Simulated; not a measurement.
Results of a calculation; reference values are marked as such.
The dubnium ion Db99+, 6 electrons, occupied as [He] 2s2 2p2. Code: a radial shooting solver on a logarithmic mesh with Libxc functionals. Model: scalar-relativistic Kohn-Sham, PBE, spin-polarised, spherical densities, point nucleus; open shells are filled with parallel spins first (spin-orbit coupling, left out, can overturn this in heavy ions).

Radial electron density D(r) = 4 pi r^2 rho(r):

```
   r/bohr * D(r) (the largest magnitude, 152, reaches the edge; | marks zero)
0.0009966 |                *
 0.001106 |                 *
 0.001227 |                   *
 0.001362 |                      *
 0.001511 |                        *
 0.001676 |                           *
  0.00186 |                             *
 0.002081 |                                *
 0.002309 |                                   *
 0.002562 |                                      *
 0.002842 |                                         *
 0.003154 |                                            *
   0.0035 |                                               *
 0.003883 |                                                 *
 0.004309 |                                                   *
 0.004781 |                                                     *
 0.005348 |                                                      *
 0.005934 |                                                      *
 0.006584 |                                                      *
 0.007306 |                                                    *
 0.008106 |                                                  *
 0.008995 |                                                *
 0.009981 |                                            *
  0.01107 |                                         *
  0.01229 |                                     *
  0.01374 |                                 *
  0.01525 |                              *
  0.01692 |                            *
  0.01878 |                           *
  0.02083 |                           *
  0.02312 |                           *
  0.02565 |                             *
  0.02846 |                              *
  0.03158 |                                *
  0.03533 |                                *
   0.0392 |                               *
  0.04349 |                             *
  0.04826 |                          *
  0.05355 |                     *
  0.05942 |                *
  0.06593 |           *
  0.07316 |       *
  0.08118 |    *
   0.0908 |  *
   0.1007 |*
   0.1118 |*
    0.124 *
   0.1376 *
   0.1527 *
   0.1695 *
    0.188 *
   0.2086 *
```

D(r) has 2 maxima, at r = 0.00584, 0.0348 bohr, and minima at 0.0202 bohr, inside which lie 2.12 electrons.

Time and hardware: the calculation behind this took 0.1 s of wall time on one thread (processor not recorded).
